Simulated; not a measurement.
Reactions of `[F][GeH2][SiH3]`.

Gas-phase electronic energies from the program, PBE0-D4/def2-TZVP geometries. CCSD(T)/CBS adds triple-zeta CCSD(T) − MP2 to the extrapolated MP2 energy (def2 sets, frozen cores). This one scheme is used for every species. Double bonds are as drawn, so ΔE can hold a change between cis and trans. Functionals use def2-TZVPP. Elements past krypton have def2 core potentials. For Ge, I, Sn, Te outer-core shells are correlated without core-valence functions, which leaves a few kJ/mol of doubt a bond. Scalar relativity is left out up to krypton. Each species was taken in one conformer, which may not be the lowest.

```
                                                                                                   reaction  CCSD(T)/CBS(def2) (kJ/mol)
                                     `[F][GeH2][SiH3]` + `[OH][Ge][OH]` → `[F][GeH3]` + `[OH][Ge][O][SiH3]`                           ?
`[F][GeH2][SiH3]` + `[GeH3][GeH2][SiH2][GeH2][GeH3]` → `[SiH3][GeH2][SiH2][GeH2][GeH3]` + `[F][GeH2][GeH3]`                           1
                                  `[F][GeH2][SiH3]` + `C/C=[N]\[GeH3]` → `[F][GeH2][GeH3]` + `C/C=N\[SiH3]`                         -52
                                `[F][GeH2][SiH3]` + `[CH3][Zn][Te]C` → `[CH3][Zn][Te][GeH2][F]` + `C[SiH3]`                        -123
                                                           `[F][GeH2][SiH3]` + H₂O → `[OH][GeH2][F]` + SiH₄                         -28
                                          `[F][GeH2][SiH3]` + `OB(Cl)Cl` → `OB([SiH3])Cl` + `[F][GeH2][Cl]`                          27
                                       `[F][GeH2][SiH3]` + `F[CH2][AlH2]` → `[F][GeH]([AlH2])[SiH3]` + `CF`                           ?
                                          `[F][GeH2][SiH3]` + `CS[SiH2]S` → `[F][GeH2][SiH2]S` + `CS[SiH3]`                           ?
                                              `[F][GeH2][SiH3]` + `O=COCI` → `[F][GeH2][I]` + `O=COC[SiH3]`                         -99
                       `[F][GeH2][SiH3]` + `C[O][SnH]([OH])[Cl]` → `C[O][SnH]([Cl])[O][SiH3]` + `[F][GeH3]`                         -93
```

(1) Fill in the missing values. (Estimate.)

Largest T1 diagnostic: 0.015, for `O=COC[SiH3]`.

Results:

(1) The program gave: `[F][GeH2][SiH3]` + `[OH][Ge][OH]` → `[F][GeH3]` + `[OH][Ge][O][SiH3]`: -93.2 kJ/mol; `[F][GeH2][SiH3]` + `F[CH2][AlH2]` → `[F][GeH]([AlH2])[SiH3]` + `CF`: -54.1 kJ/mol; `[F][GeH2][SiH3]` + `CS[SiH2]S` → `[F][GeH2][SiH2]S` + `CS[SiH3]`: +15.4 kJ/mol.

Wall times of runs on species here (3 to 17 atoms): PBE0-D4/def2-TZVPP single point (29 runs), 0.2 to 8 s each on 2 to 6 threads, plus one NVIDIA H100 GPU for 4 of the runs; CCSD(T)/def2-TZVPP single point (27 runs), 0.3 s to 4.8 min each on 2 to 6 threads, plus one NVIDIA H100 GPU for 8 of the runs; PBE0-D4/def2-TZVP relaxation (29 runs), 0.8 s to 3 min each on 2 to 6 threads, plus one NVIDIA H100 GPU for 5 of the runs; PBE0-D4/def2-TZVP vibrational analysis (21 runs), 0.8 s to 2.7 min each on 2 to 4 threads, plus one NVIDIA H100 GPU for one of the runs. They ran on various AMD EPYC, Arm Neoverse and Intel Xeon processors (where recorded). Some hosts and some GPUs were shared, and the program was a development build.
